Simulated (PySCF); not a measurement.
## Distorted geometries of Dy(CH3)3

Dy(CH3)3 (singlet in the valence; each metal's 4f electrons, 9 of them, lie in its core potential, out of spins and levels). PySCF 2.14.0, RKS r2SCAN, Dy lcecp-1-SVP with ECP55, C def2-SVP, H def2-SVP; non-relativistic Hamiltonian with scalar-relativistic core potentials where named; density fitting; no spin-orbit coupling. Relaxed geometry:

```xyz
13

Dy    0.0000    0.0000    0.0000
C     2.3921   -0.0197    0.0000
H     2.8201    0.5119   -0.8768
H     2.8201    0.5119    0.8768
H     2.8643   -1.0230    0.0000
C    -1.1790    2.0815    0.0000
H    -1.8534    2.1863   -0.8768
H    -1.8534    2.1863    0.8768
H    -0.5462    2.9920    0.0000
C    -1.2131   -2.0617    0.0000
H    -0.9667   -2.6982   -0.8768
H    -0.9667   -2.6982    0.8768
H    -2.3180   -1.9690    0.0000
```

Order these distorted geometries by energy above the relaxed one, lowest first.
A.
```xyz
13

Dy    0.0081   -0.0335   -0.0417
C     2.4386   -0.0378   -0.0133
H     2.8332    0.5279   -0.8693
H     2.8181    0.5075    0.8993
H     2.8477   -1.0118   -0.0034
C    -1.1287    2.0972    0.0175
H    -1.8943    2.1792   -0.8237
H    -1.8994    2.1775    0.8119
H    -0.5696    2.9988    0.0277
C    -1.1655   -2.0383   -0.0059
H    -0.9409   -2.6798   -0.8350
H    -0.9868   -2.7232    0.8552
H    -2.3605   -1.9637   -0.0194
```
B.
```xyz
13

Dy   -0.0325   -0.0217   -0.0729
C     2.4142    0.0654    0.1482
H     2.9143    0.5545   -0.8385
H     2.7688    0.4388    0.9224
H     2.8652   -0.9445   -0.2115
C    -1.2535    2.1089   -0.0239
H    -1.7485    2.0461   -0.8490
H    -1.8368    2.2312    0.7778
H    -0.6077    2.9580   -0.0030
C    -1.2634   -2.0318    0.0453
H    -0.8571   -2.6768   -0.9434
H    -0.9693   -2.6991    1.1187
H    -2.3936   -2.0290   -0.0703
```
C.
```xyz
13

Dy    0.2311   -0.0811   -0.1465
C     2.3235    0.0893    0.2285
H     2.7850    0.2644   -0.8411
H     2.4398    0.8716    0.9709
H     2.9809   -1.0006   -0.0492
C    -1.1790    2.1373   -0.0459
H    -1.8174    2.2022   -0.8118
H    -1.9489    1.7914    0.8542
H    -0.5523    3.1186   -0.0408
C    -1.2748   -2.0410    0.0523
H    -0.8674   -3.0437   -0.8469
H    -0.8913   -2.4615    0.8010
H    -2.2291   -1.8470   -0.1248
```

A (0.35 eV), B (2.60 eV), C (4.66 eV).

Which forces (eV/Å) act in the one that lies 4.66 eV up?


```
Dy  -4.76  0.87 -1.03
C    4.07 -3.94 -3.77
H   -1.05  1.50  1.29
H    1.50  0.11  0.52
H   -1.18  2.38  2.74
C    2.96 -1.56  4.50
H   -2.88  0.27 -3.89
H    2.08  1.55 -1.45
H   -1.32 -1.31  0.88
C    4.58  0.65 -9.23
H   -1.31  2.98  2.18
H    2.30 -3.99  7.56
H   -4.98  0.48 -0.30
```
Forces carry noise of the integration grid, about 0.01 to 0.03 eV/Å.

No frequency check is given that shows the relaxed geometry to be a minimum. An lcecp potential fixes the number of 4f electrons, so in runs with it no electron can move into or out of that shell.

Run times: 4 timed runs behind this (inputs of 13 atoms) took 10 to 94 s of wall time each, on 2 threads of Intel Xeon Platinum 8488C (Sapphire Rapids). The hosts were shared with other jobs, which can slow a run.
